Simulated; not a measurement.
Species: P III. Configuration: [Ne] 3s1 3p1 4p1 (not the ground configuration). Method: non-relativistic Kohn-Sham, SOGGA, spin-unpolarised, spherical densities, point nucleus; computed with a radial shooting solver on a logarithmic mesh with Libxc functionals.

Normalised radial functions P(r) = r R(r), r in bohr:

| r | 3d |
|---|---|
| 0.007439 | 0.0000 |
| 0.01101 | 0.0000 |
| 0.01642 | 0.0000 |
| 0.0245 | 0.0001 |
| 0.03655 | 0.0003 |
| 0.0541 | 0.0010 |
| 0.0807 | 0.0029 |
| 0.1204 | 0.0083 |
| 0.1796 | 0.0218 |
| 0.2658 | 0.0520 |
| 0.3965 | 0.1147 |
| 0.5915 | 0.2261 |
| 0.8825 | 0.3915 |
| 1.306 | 0.5738 |
| 1.948 | 0.6606 |
| 2.907 | 0.5113 |
| 4.336 | 0.2503 |
| 6.417 | 0.0582 |
| 9.573 | 0.0040 |
| 14.28 | 0.0000 |

3d (empty): eigenvalue -16.039 eV, 0 radial nodes, <r> = 2.35 bohr, 90 % of the charge inside 3.74 bohr.

The run behind this took 0.08 s of wall time on one thread (processor not recorded).
